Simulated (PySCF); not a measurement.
# Radial density of No (nobelium, neutral)

revPBE, [Rn] 5f14 7s1 7p1, high-spin 3P determinant (an excited configuration). All numbers are calculated (PySCF 2.14, the spin-free X2C one-electron Hamiltonian (Gaussian nucleus), in cc-pVDZ-X2C).

| r (bohr) | 4πr²ρ (e/bohr) | 4πr²(ρα − ρβ) |
| --- | --- | --- |
| 0.0111 | 139.1 | 0.0004 |
| 0.0187 | 143.2 | 0.0019 |
| 0.0314 | 203.9 | 0.0045 |
| 0.0529 | 172.7 | -0.0002 |
| 0.0889 | 193.5 | 0.0069 |
| 0.150 | 147.3 | -0.0066 |
| 0.252 | 153.0 | 0.0020 |
| 0.423 | 61.54 | 0.0256 |
| 0.712 | 48.61 | -0.0202 |
| 1.20 | 19.22 | 0.0389 |
| 2.01 | 4.223 | 0.1497 |
| 3.39 | 0.6851 | 0.5004 |
| 5.70 | 0.2706 | 0.2696 |
| 9.58 | 0.02670 | 0.0267 |

Densities and radii are taken from the X2C orbitals without a picture-change correction, which distorts them close to the nucleus.

Spin-orbit coupling, absent here, splits the open shell strongly.

Where is the radial spin density 4πr²(ρα − ρβ) most negative, and why is it negative at all?

Around r = 0.712 bohr, down to -0.0202 e/bohr: exchange with the open shell polarises the paired shells in an unrestricted calculation.
